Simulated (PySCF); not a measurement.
ClLi, charge +1, doublet, at a GFN2-xTB geometry (such geometries of metal compounds can be far from the true shape) (a state made from the parent by changing its charge; the spin is typed, not shown lowest).

Here is a job for PySCF.
```python
from pyscf import gto, scf, dft

mol = gto.M(
    atom='''
Li   -0.00000000   -0.00000000   -1.95078436
Cl    0.00000000    0.00000000    0.34425606
''',
    basis='6-31g**',
    charge=1,
    spin=1,
    verbose=3,
)

mf = dft.UKS(mol)
mf.xc = 'camb3lyp'
mf.kernel()
```

Question: What does this run give for the number of basis functions, <S^2>, Mulliken (on the basis functions themselves) charges in atom order, total energy?

Answer: 
```json
{
  "number_of_basis_functions": "32",
  "<S^2>": "0.752",
  "Mulliken (on the basis functions themselves) charges in atom order": "Li1 0.73, Cl2 0.27",
  "total_energy": "-467.4142 Eh"
}
```

These values belong to the state on which the SCF converged, which isn't shown to be the lowest.
